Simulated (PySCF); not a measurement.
C3H7ClOSi. Atoms are numbered in the order given.

```xyz
13

O      1.4266     1.3386     1.2628
C      1.8849     0.3070     1.6898
C      1.4590    -1.0334     1.1779
C      0.7027    -0.9441    -0.1404
Si    -0.5313     0.4871    -0.2920
Cl    -2.0210    -0.2609    -1.5710
H      2.6335     0.3232     2.5186
H      0.8259    -1.4649     1.9786
H      2.3392    -1.6979     1.1301
H      0.1405    -1.8717    -0.3246
H      1.4108    -0.8433    -0.9803
H     -0.0197     1.6960    -0.9819
H     -1.2279     0.7885     0.9885
```
Charge 0, spin multiplicity 1.

Geometry optimised at PBE0-D3(BJ)/def2-SVP. The structure was generated by enumeration, and PubChem lists no compound with its InChIKey, so it may never have been made. The values are those of a single conformer.

Computed with PBE/def2-TZVP run with PySCF.

ESP charges are fitted to the potential on shells at 1.4 to 2.0 van der Waals radii. Atomic charges (e):

```tsv
atom	Mulliken	meta-Löwdin	ESP fit	IAO	Löwdin
O1	-0.22	-0.34	-0.38	-0.35	0.19
C2	0.09	0.27	0.39	0.25	-0.30
C3	-0.17	-0.24	-0.15	-0.31	-0.29
C4	-0.30	-0.45	0.03	-0.56	-0.39
Si5	0.31	0.64	0.14	0.77	-0.06
Cl6	-0.28	-0.34	-0.22	-0.36	0.16
H7	0.09	0.09	0.01	0.11	0.12
H8	0.13	0.14	0.08	0.17	0.17
H9	0.13	0.13	0.05	0.16	0.15
H10	0.13	0.14	0.03	0.17	0.15
H11	0.13	0.13	0.04	0.16	0.15
H12	-0.01	-0.08	-0.01	-0.11	-0.03
H13	-0.03	-0.09	-0.02	-0.12	-0.03
```

Computed Mayer and Wiberg (Löwdin basis) orders of the bonds:
| bond | Mayer | Wiberg |
|---|---|---|
| O1–C2 | 2.05 | 2.69 |
| C2–C3 | 0.98 | 1.29 |
| C3–C4 | 1.00 | 1.26 |
| C4–Si5 | 0.96 | 1.13 |
| Si5–Cl6 | 1.11 | 1.75 |
| C2–H7 | 0.94 | 0.86 |
| C3–H8 | 0.90 | 0.80 |
| C3–H9 | 0.92 | 0.82 |
| C4–H10 | 0.93 | 0.83 |
| C4–H11 | 0.93 | 0.83 |
| Si5–H12 | 0.93 | 0.93 |
| Si5–H13 | 0.93 | 0.93 |
